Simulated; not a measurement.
Values are calculated unless marked as measured or tabulated.
Species: At XV. Configuration: [Xe] 4f14 5d3. Level of theory: non-relativistic Kohn-Sham, AM05, spin-polarised, spherical densities, point nucleus; open shells are filled with parallel spins first (spin-orbit coupling, left out, can overturn this in heavy ions); relativity is left out, which matters for an element this heavy (a radial shooting solver on a logarithmic mesh with Libxc functionals).

Local quantities along the radius. ELF = 1/(1 + alpha^2) is the electron localisation function; alpha = (tau - tau_W)/tau_unif compares the Pauli kinetic energy density with that of the uniform gas (summed over spins); 4 pi r^2 rho is in e/bohr.

| r (bohr) | ELF | alpha | 4 pi r^2 rho |
|---|---|---|---|
| 0.0005925 | 0.999 | 0.02264 | 1.761 |
| 0.0007903 | 0.999 | 0.02368 | 3.029 |
| 0.001046 | 0.999 | 0.02510 | 5.078 |
| 0.001395 | 0.999 | 0.02718 | 8.513 |
| 0.001845 | 0.999 | 0.03014 | 13.81 |
| 0.002461 | 0.999 | 0.03471 | 22.12 |
| 0.003283 | 0.998 | 0.04194 | 34.24 |
| 0.004343 | 0.997 | 0.05355 | 50.10 |
| 0.005793 | 0.994 | 0.07476 | 69.83 |
| 0.007665 | 0.987 | 0.1146 | 89.48 |
| 0.01022 | 0.961 | 0.2024 | 104.9 |
| 0.01353 | 0.862 | 0.3995 | 109.9 |
| 0.01804 | 0.585 | 0.8423 | 105.1 |
| 0.02406 | 0.346 | 1.376 | 101.5 |
| 0.03184 | 0.405 | 1.213 | 114.4 |
| 0.04246 | 0.643 | 0.7443 | 142.3 |
| 0.05618 | 0.703 | 0.6505 | 155.2 |
| 0.07494 | 0.492 | 1.017 | 138.8 |
| 0.09995 | 0.395 | 1.239 | 131.0 |
| 0.1322 | 0.632 | 0.7630 | 147.2 |
| 0.1764 | 0.621 | 0.7817 | 128.5 |
| 0.2334 | 0.312 | 1.486 | 91.95 |
| 0.3113 | 0.578 | 0.8539 | 100.9 |
| 0.4151 | 0.716 | 0.6304 | 89.91 |
| 0.5493 | 0.399 | 1.227 | 45.09 |
| 0.7326 | 0.397 | 1.233 | 25.31 |
| 0.9694 | 0.745 | 0.5857 | 16.62 |
| 1.293 | 0.540 | 0.9228 | 4.948 |
| 1.711 | 0.067 | 3.721 | 0.5296 |
| 2.282 | 0.001 | 36.27 | 0.01455 |

On this mesh the ELF has minima near r = 0.028, 0.087, 0.23, 0.63 bohr, which separate the shells, and maxima near 0.049 (0.71), 0.15 (0.69), 0.42 (0.72), 0.97 (0.74).

Self-consistent cycle (total energy in hartree, residual of the potential): 1: -21087.13974, 5e+01; 2: -21164.37729, 3e+01; 3: -21199.65098, 2e+00; 4: -21200.24757, 1e+00; 5: -21200.32197, 6e-02; 6: -21200.32221, 4e-03; 7: -21200.32222, 5e-03; 8: -21200.32222, 4e-04; 9: -21200.32222, 1e-04; 10: -21200.32222, 7e-05; 11: -21200.32222, 2e-05; 12: -21200.32222, 2e-07; 13: -21200.32222, 5e-08; 14: -21200.32222, 1e-09.

Timing: the calculation behind this took 0.26 s on one thread (processor not recorded).
